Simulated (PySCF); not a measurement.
**A series of related molecules**

Computed, not measured: GIAO PBE0/pcSseg-1 magnetisability, rotational g tensor and spin-rotation constants, non-relativistic, gas phase (PySCF 2.14.0). Geometry: GFN2-xTB.

Each molecule in one low-energy conformer. The parent is C#C[P@](=O)(O)CC.

Q: How does the isotropic susceptibility change along this series?
- C#C[P@](=O)(O)CC (base)
- CC[P@](=O)(O)c1ccccc1F (ethynyl replaced by 2-FC6H4)
- C#C[P@](=O)(O)C(=C)C (C2H5 replaced by isopropenyl)
- C#C[P@@](=O)(O)CC(F)(F)F (C2H5 replaced by CH2CF3)
- C#CC[P@@](=O)(O)C#C (C2H5 replaced by propargyl)

A: 
| molecule | χ, cgs (10⁻⁶ cm³/mol) | magnetisability anisotropy (10⁻³⁰ J/T²) |
| --- | --- | --- |
| C#C[P@](=O)(O)CC | -72.5 | 64 |
| CC[P@](=O)(O)c1ccccc1F | -112.9 | 1044 |
| C#C[P@](=O)(O)C(=C)C | -75.2 | 198 |
| C#C[P@@](=O)(O)CC(F)(F)F | -81.8 | 80 |
| C#CC[P@@](=O)(O)C#C | -75.5 | 95 |

The isotropic susceptibility is lowest for CC[P@](=O)(O)c1ccccc1F and highest for C#C[P@](=O)(O)CC.

Time and hardware: 5 timed runs behind this (inputs of 13 to 22 atoms) needed 21 to 95 s of wall time each (median 27 s), on one thread of Arm Neoverse V2 or Intel Xeon Platinum 8488C. The hosts were shared, so the times are rough.
